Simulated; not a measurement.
Results of a calculation; reference values are marked as such.
Cf83+, 15 electrons, occupied as [Ne] 3s2 3p3. Code: a radial shooting solver on a logarithmic mesh with Libxc functionals. Model: scalar-relativistic Kohn-Sham, PBE, spin-polarised, spherical densities, finite nucleus; open shells are filled with parallel spins first (spin-orbit coupling, left out, can overturn this in heavy ions); Fermi nuclear charge, rms radius 5.84 fm (estimated from 0.836 A^(1/3) + 0.57 fm).

Unscreened Slater integrals over Kohn-Sham orbitals (cm^-1). They are taken over the spin-up orbitals.

integral     value
F0(3p,3p)  1530100
F2(3p,3p)   758290
F0(3p,3s)  1542900
G1(3p,3s)  1002000
F0(3p,2p)  2027900
F2(3p,2p)   529450
G0(3p,2p)   216360
G2(3p,2p)   239530
F0(3p,2s)  1995900
G1(3p,2s)   174300
F0(3s,3s)  1560100
F0(3s,2p)  2030600
G1(3s,2p)   220690
F0(3s,2s)  2014300
G0(3s,2s)   180390
F0(2p,2p)  4106800
F2(2p,2p)  1924700
F0(2p,2s)  3949200
G1(2p,2s)  2314000
F0(2s,2s)  3865800

Derived for the open shells (J is the average intra-shell exchange parameter used in DFT+U). 3p: J = F2/5 = 151700 cm^-1.

The run behind this took 0.11 s on one thread (processor not recorded).
